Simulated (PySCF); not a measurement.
PySCF input:

```python
from pyscf import gto, scf, dft

mol = gto.M(
    atom='''
    S    -0.00000000   -0.00000000   -1.55270754
    C     0.00000000    0.00000000    0.00000000
    S     0.00000000    0.00000000    1.55270754
    ''',
    basis='def2-tzvpd',
    charge=0,
    spin=0,
    verbose=4,
)

mf = scf.RHF(mol).density_fit(auxbasis='def2-universal-jkfit')
mf.conv_tol = 1e-9
mf.max_cycle = 100
mf.max_memory = 1500
mf.kernel()
if not mf.converged:
    mf = mf.newton()
    mf.kernel(mf.make_rdm1())
mf.analyze()
```

Predict the final energy.

-832.95885 Eh (HF/def2-TZVPD).
